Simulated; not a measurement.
Total energies of `c1c[se]c(-c2ccc(-c3ccc(-c4ccc(-c5ccc[se]5)[se]4)[se]3)[se]2)c1` from the program at BLYP-D4/def2-TZVP, gas phase (1 Eh = 27.2114 eV = 2625.5 kJ/mol). The reference geometry is relaxed at PBE-D4/def2-SVP.

```xyz
37

C     0.1094   -8.7762   -2.4455
C     0.1985   -9.1457   -1.1189
Se    0.2206   -7.6533    0.0055
C     0.0980   -6.5673   -1.5441
C     0.0594   -5.1266   -1.4791
C    -0.0357   -4.2267   -2.5408
C    -0.0540   -2.8560   -2.1925
C     0.0249   -2.5641   -0.8302
C     0.0283   -1.2880   -0.1770
C     0.1053   -0.9946    1.1853
C     0.0860    0.3769    1.5288
C    -0.0077    1.2756    0.4652
C    -0.0491    2.7087    0.4900
C    -0.1423    3.6017   -0.5776
C    -0.1626    4.9754   -0.2399
C    -0.0871    5.2752    1.1190
C    -0.0855    6.5614    1.7646
C    -0.0067    6.8638    3.1212
C    -0.0286    8.2505    3.4501
C    -0.1256    9.1039    2.3708
Se   -0.2017    8.1670    0.7552
Se    0.0236    3.6707    2.1263
Se   -0.0824    0.3230   -1.1763
Se    0.1375   -4.1800    0.1602
C     0.0546   -7.3724   -2.6810
H     0.0831   -9.5159   -3.2593
H     0.2526  -10.1585   -0.7014
H    -0.0934   -4.5678   -3.5842
H    -0.1267   -2.0587   -2.9481
H     0.1765   -1.7895    1.9434
H     0.1412    0.7222    2.5725
H    -0.1965    3.2518   -1.6198
H    -0.2335    5.7665   -1.0020
H     0.0679    6.0754    3.8858
H     0.0276    8.6163    4.4858
H    -0.1590   10.2003    2.3794
H    -0.0169   -6.9452   -3.6913
```

```csv
state,geometry,energy (Eh)
charge 0 singlet,reference,-12777.36185
charge 1 doublet,reference,-12777.14773
charge -1 doublet,reference,-12777.41772
free C atom (triplet),–,-37.84656
free Se atom (triplet),–,-2401.52869
free H atom (doublet),–,-0.49755
```

Single mean-field runs in def2-TZVP are fitted with def2-universal-jkfit.

Work out the vertical ionisation energy to the doublet.

E(charge 1 doublet) − E(charge 0 singlet) = -12777.14773 − (-12777.36185) = 0.21412 Eh = 5.83 eV. For comparison, −ε of the highest occupied level is 4.28 eV at this level, 1.55 eV less.

Work out the vertical electron affinity, to the doublet.

E(charge 0 singlet) − E(charge -1 doublet) = -12777.36185 − (-12777.41772) = 0.05587 Eh = 1.52 eV. The basis lacks diffuse functions, which makes affinities too small.

Give the fundamental gap IE − EA, the Mulliken electronegativity (IE + EA)/2 and the hardness (IE − EA)/2.

From the values in Eh: IE − EA = 0.21412 − 0.05587 = 0.15825 Eh = 4.31 eV; (IE + EA)/2 = 3.67 eV; (IE − EA)/2 = 2.15 eV. The HOMO–LUMO gap of the same run is 1.43 eV, 2.88 eV smaller than the fundamental gap.

What is the binding energy per atom against free atoms?

Atoms: 20 × (-37.84656) + 5 × (-2401.52869) + 12 × (-0.49755) = -12770.54525 Eh. Binding: -12770.54525 − (-12777.36185) = 6.81660 Eh = 185.49 eV, or 5.01 eV for each of 37 atoms (no zero-point energy, no counterpoise term).

Timing: 3 timed runs behind this (BLYP-D4/def2-TZVP single point; inputs of 37 atoms) took 7 to 12 s of wall time each, on one NVIDIA H100 GPU, with 2 threads of AMD EPYC 7R13. Launch command: `dft run in.yaml --threads 2 --pin off --events-out ev --progress --plain --max-ram 22528MiB --backend cuda --devices 0, --max-vram 18GiB`. The hosts and some GPUs were shared, and the program was a development build.
